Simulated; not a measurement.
Reactions of `CC(C)[NH][Al]([F])[F]`.

Computed with an electronic-structure code on PBE0-D4/def2-TZVP structures; ΔE is electronic, products minus reactants. CCSD(T)/CBS adds triple-zeta CCSD(T) − MP2 to the extrapolated MP2 energy (def2 sets, frozen cores). This one scheme is used for every species. DFT in def2-TZVPP. One conformer a species, not always the lowest. Close contacts that the SMILES don't draw, and that count in the energies: Al···F 1.99 Å in `[F][Al]([F])[S][AlH2]`.

```csv
reaction,CCSD(T)/CBS(def2) (kJ/mol)
`CC(C)[NH][Al]([F])[F]` + NH₃ → `[NH2][Al]([F])[F]` + `CC(C)N`,?
`CC(C)[NH][Al]([F])[F]` + `[SiH3]S` → `CC(C)S[SiH3]` + `[NH2][Al]([F])[F]`,-26
`CC(C)[NH][Al]([F])[F]` + `CCO` → `CC[O][Al]([F])[F]` + `CC(C)N`,-40
`CC(C)[NH][Al]([F])[F]` + `[AlH2][SH]` → `[F][Al]([F])[S][AlH2]` + `CC(C)N`,-49
`CC(C)[NH][Al]([F])[F]` + H₂ → `CCC` + `[NH2][Al]([F])[F]`,-85
```

**Question.** Fill in the missing values. (Best estimate.)

**Answer.** The program gave: `CC(C)[NH][Al]([F])[F]` + NH₃ → `[NH2][Al]([F])[F]` + `CC(C)N`: -2.9 kJ/mol.

Largest T1 diagnostic: 0.012, for `[F][Al]([F])[S][AlH2]`.

Wall-clock times of runs on species here: PBE0-D4/def2-TZVP vibrational analysis (10 runs), 0.15 s to 2.5 min each. They ran on 2 to 4 threads of various AMD EPYC and Arm Neoverse processors (where recorded). Some shared hosts; development build.
